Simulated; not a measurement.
Results of a calculation; reference values are marked as such.
The arsenic ion As2+, configuration [Ar] 3d10 4s2 4p0.5 5s0.5 (fractional occupations, a model configuration). Code: a radial shooting solver on a logarithmic mesh with Libxc functionals. Model: scalar-relativistic Kohn-Sham, exchange-only r2SCAN, spin-unpolarised, spherical densities, finite nucleus; meta-GGA in the generalised Kohn-Sham scheme; Fermi nuclear charge, rms radius 4.0968 fm.

Normalised radial functions P(r) = r R(r), r in bohr:

```
   r/bohr * 3d (the largest magnitude, 1.21, reaches the edge; | marks zero)
  0.00486 *
 0.005613 *
 0.006482 *
 0.007486 *
 0.008715 *
  0.01006 *
  0.01162 *
  0.01342 *
   0.0155 *
   0.0179 *
  0.02068 *
  0.02388 *
   0.0278 *
  0.03211 |*
  0.03708 |*
  0.04282 |*
  0.04945 | *
  0.05711 | *
  0.06596 |  *
  0.07617 |    *
  0.08868 |      *
   0.1024 |        *
   0.1183 |           *
   0.1366 |               *
   0.1578 |                   *
   0.1822 |                        *
   0.2104 |                              *
    0.243 |                                    *
   0.2829 |                                          *
   0.3267 |                                               *
   0.3773 |                                                   *
   0.4357 |                                                      *
   0.5032 |                                                      *
   0.5812 |                                                    *
   0.6712 |                                                *
   0.7751 |                                           *
   0.9024 |                                    *
    1.042 |                             *
    1.204 |                      *
     1.39 |                *
    1.605 |           *
    1.854 |       *
    2.141 |    *
    2.473 |  *
    2.879 |*
    3.324 |*
    3.839 *
    4.434 *
    5.121 *
    5.914 *
     6.83 *
    7.887 *
    9.182 *
     10.6 *
    12.25 *
    14.14 *
```

3d: eigenvalue -64.572 eV, 0 radial nodes, <r> = 0.674 bohr, 90 % of the charge inside 1.12 bohr.

Cost: the calculation behind this needed 0.12 s of wall time on one thread (processor not recorded).
